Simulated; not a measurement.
Species: Np LI. Configuration: [Kr] 4d7.

All-electron calculation, Dirac Kohn-Sham, PBE, spin-unpolarised, spherical densities, point nucleus; open shells are shared between the two j in proportion to 2j + 1. Program: a radial shooting solver on a logarithmic mesh with Libxc functionals.

Energy parts (Ry):
| part | energy |
|---|---|
| total | -54242.5760 |
| kinetic | 67776.2058 |
| electron-nucleus | -132564.5261 |
| Hartree | 11316.7102 |
| exchange-correlation | -770.9659 |

Orbitals (lengths in bohr, moments of r in powers of bohr; r(max) is where P^2 peaks):
orbital  occ.  eigenvalue (Ry)      <r>       <r^4>    r(max)
1s1/2       2        -8925.038  0.01342   1.843e-07  0.007950
2s1/2       2        -1822.334  0.05553  0.00002485   0.04771
2p1/2       2        -1763.880  0.04492  0.00001419   0.03396
2p3/2       4        -1466.685  0.05529  0.00002728   0.04303
3s1/2       2        -594.2464   0.1435   0.0008494    0.1343
3p1/2       2        -568.3186   0.1347   0.0007172    0.1242
3p3/2       4        -498.1760   0.1526    0.001133    0.1419
3d3/2       4        -458.3006   0.1314   0.0007065    0.1090
3d5/2       6        -444.0988   0.1366   0.0008036    0.1136
4s1/2       2        -266.3634   0.2929     0.01310    0.2878
4p1/2       2        -254.7786   0.2885     0.01276    0.2825
4p3/2       4        -232.4092   0.3159     0.01805    0.3113
4d3/2     2.8        -214.7301   0.3035     0.01636    0.2945
4d5/2     4.2        -210.2283   0.3109     0.01788    0.3021

The highest occupied level is 4d5/2 at -2860.3 eV. For comparison, the ionisation energy in NIST's Atomic Spectra Database is 2894 eV (theoretical). In exact Kohn-Sham theory the highest level is minus the ionisation energy; the functional's error, spin-orbit coupling or QED terms that a run lacks, the filling of open shells and the uncertainty of a tabulated value can all part the two. Summed over all electrons, <r^2> = 2.033 bohr^2, which gives a Langevin (diamagnetic) susceptibility term of -1.61 x 10^-6 cm^3/mol. The density falls to 0.001 e/bohr^3 at r = 0.87 bohr.

Beside tabulated values, note that spin-unpolarised runs miss the spin-polarisation part of the exchange energy of open shells.

The run behind this took 0.1 s of wall time on one thread (processor not recorded).
